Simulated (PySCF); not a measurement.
All numbers come from PBE0 in PySCF with Th Stuttgart RSC 1997 with ECP60, N def2-TZVP, H def2-TZVP; scalar-relativistic core potentials, no spin–orbit coupling; density-fitted integrals. Open shells, if any, are unrestricted.

Task: What shape and geometry does isolated singlet HThN take (every ligand bound to Th)?

Result: Formally Th is in oxidation state +4, with 0 electrons left for the f, d and s shells; the Mulliken f population is 0.68. The lowest minimum found is a singlet of Cs symmetry with Th–H 2.132 Å, Th–N 1.805 Å; H–Th–N 112.2°. Its harmonic wavenumbers are 327 (a'), 991 (a'), 1383 (a') cm⁻¹ and its dipole moment is 7.12 D.

This need not be the most stable arrangement of these atoms. With an element this heavy the missing spin–orbit coupling can shift these numbers.

Cost: the PySCF run behind this (3 atoms in its input) needed 38 s (wall time) on 4 threads (processor not recorded).
